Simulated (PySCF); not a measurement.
tantalum atom (Ta), quartet (core potentials on Ta).

Input for PySCF:
```python
from pyscf import gto, scf, dft

mol = gto.Mole()
mol.atom = '''
    Ta    0.00000000    0.00000000    0.00000000
'''
mol.basis = 'def2-svp'
mol.ecp = {'Ta': 'def2-svp'}
mol.spin = 3
mol.verbose = 4
mol.build()

mf = dft.UKS(mol)
mf.xc = 'b3lyp'
mf.kernel()
```

What does this run give for the number of basis functions, dipole moment, total energy?


```
Item                              Result
-------------------------  -------------
number of basis functions             32
dipole moment                     0.00 D
total energy               -56.858058 Ha
```

These values belong to the state on which the SCF converged, which isn't shown to be the lowest.
